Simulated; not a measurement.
Reactions of `C=C=CCC`.

Isolated molecules relaxed with PBE0-D4/def2-TZVP; ΔE leaves out vibrations. CBS: MP2 limit from def2 TZ/QZ plus the TZ coupled-cluster correction, frozen cores. This one scheme is used for every species. Functionals use def2-TZVPP. B3LYP here is the variant with VWN-RPA as its local correlation; programs differ in this. For Ge outer-core shells are correlated without core-valence functions, which leaves a few kJ/mol of doubt a bond. Scalar relativity is left out up to krypton. One conformer a species, not always the lowest.

```tsv
reaction	B2PLYP (kJ/mol)	B3LYP-D4 (kJ/mol)	CCSD(T)/CBS(def2) (kJ/mol)
`C=C=CCC` + `C1=C[SiH2]1` → `CCC1=C[SiH2]1` + `C=C=C`	-14	-17	-13
`C=C=CCC` + CH₃NH₂ → `CCNC` + `C=C=C`	25	24	27
`C=C=CCC` + `C[S][Zn][SH]` → `C[S][Zn][S]C` + `C=C=CC`	25	22	27
`C=C=CCC` + GeH₄ → `C=C=C[CH2][GeH3]` + CH₄	-32	-33	-35
`C=C=CCC` + HCl → `C=C=CCCl` + CH₄	10	8	15
`C=C=CCC` + `[CH3][Al]([OH])[OH]` → `C[O][Al]([CH3])[OH]` + `C=C=CC`	56	52	63
`C=C=CCC` + CH₃OH → `C=C=COC` + `CC`	24	21	31
```

Largest T1 diagnostic: 0.014, for `C[S][Zn][SH]`.

Wall-clock times of runs on species here: PBE0-D4/def2-TZVP vibrational analysis (15 runs), 1.5 s to 2.4 min each. They ran on 2 to 4 threads of various AMD EPYC, Arm Neoverse and Intel Xeon processors (where recorded), plus one NVIDIA H100 GPU for one of the runs. Some shared hosts and GPUs; development build.
